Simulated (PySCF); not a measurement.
The aim was a calculation of N₂, charge -1, doublet, geometry from GFN2-xTB (a state made from the parent by changing its charge; the spin is typed, not shown lowest) (in this run its highest filled SCF level lies above zero, so its values depend strongly on the basis, on diffuse functions most of all) with CCSD/6-31G** (PySCF).

The PySCF input:
```python
from pyscf import gto, scf, cc

mol = gto.M(
    atom='''
N    -0.000000   -0.000000   -0.605473
N     0.000000    0.000000    0.605473
''',
    basis='6-31g**',
    charge=-1,
    spin=1,
    verbose=3,
)

mf = scf.UHF(mol)
mf.kernel()

mycc = cc.CCSD(mf, frozen=4)
mycc.kernel()
print('E(CCSD) = %.10f' % mycc.e_tot)
```

It wrote (shortened):

```
converged SCF energy = -108.819390310969  <S^2> = 0.76106262  2S+1 = 2.0110322
E(UCCSD) = -108.9959241596764  E_corr = -0.1765338487070439
E(CCSD) = -108.9959241597
```

Question: What went wrong, and how is it mended?

Answer: `frozen` counts orbitals, but it was given the number of core electrons, 4, so two valence orbitals were frozen along with the two 1s core orbitals. The run ends without an error, but with the wrong result: -108.99592 Eh against -109.13487 Eh for the correct input (87.2 kcal/mol). Mend: give the number of core orbitals, or none as in the mended run.
```diff
-mycc = cc.CCSD(mf, frozen=4)
+mycc = cc.CCSD(mf)
 mycc.kernel()
```
